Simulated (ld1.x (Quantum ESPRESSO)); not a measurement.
**praseodymium: what ld1.x (Quantum ESPRESSO) 7.5 does with a changed input**

Command:

```bash
ld1.x < Pr.in > Pr.out
```

Input:

```
&input
   title='Pr', zed=59., rel=2, dft='PBESOL', iswitch=3, rmax=10.0,
   config='[Xe] 4f3 5d0 6s2 6p0', rel_dist='average',
   nld=7, rlderiv=3.30, eminld=-10.0, emaxld=5.0, deld=0.04
 /
 &inputp
   pseudotype=2, tm=.false., lloc=0,
   nlcc=.true., rcore=0.90,
   file_pseudopw='Pr.UPF', file_wfcaegen='ae.wfc', file_wfcncgen='nc.wfc', file_beta='beta', file_chi='chi'
 /
4
5P  2  1   6.00   0.00  3.05  3.05  0.0
4D  3  2  10.00   0.00  0.95  0.95  0.0
4F  4  3   3.00   0.00  0.90  0.90  0.0
5S  1  0   2.00   0.00  1.65  1.65  0.0
 &test
   configts(1)='4d10 4f3 5s2 5p6 5d0 6s2 6p0'
 /
```

This is an input that runs to its end, with one change: mesh end rmax=10.0. The unchanged file is no sound one. A Bessel basis up to 400 Ry misses an occupied level by 1.18 Ry, so cutoffs and ghosts were not judged. ld1.x takes every shell without a wave as core, so the model core holds the 6s electrons as well and exchange and correlation see them twice. This cancels in the reference configuration, but the file is broken for other ones, and its errors say nothing about a proper core correction.

**Question.** How does the run end?

**Answer.** The program stops in the test that follows the generation: "run_pseudo: Errors in PS-KS equation". Messages: warning: convergence not achieved.

```
 classical turning point too close to mesh           4           3          -4
 classical turning point too close to mesh           6           1          -2
     Message from routine scf:
     warning: convergence not achieved
     Computing logarithmic derivative in   3.29113
     Message from routine compute phi:
     negative determinant

      ld=  -0.616411 f2ae -1.199862 faenor  0.613616
     Message from routine compute phi:
     negative determinant

      ld=  -0.169786 f2ae  0.072085 faenor  0.588282

 %%%%%%%%%%%%%%%%%%%%%%%%%%%%%%%%%%%%%%%%%%%%%%%%%%%%%%%%%%%%%%%%%%%%%%%%%%%%%%
     Error in routine run_pseudo (1):
     Errors in PS-KS equation
 %%%%%%%%%%%%%%%%%%%%%%%%%%%%%%%%%%%%%%%%%%%%%%%%%%%%%%%%%%%%%%%%%%%%%%%%%%%%%%

     stopping ...
```

Timing: of two timed runs behind this (1 unconverged or failed), the shorter lasted 3.3 s of wall time and the longer 4.5 s, on one thread (processor not recorded).
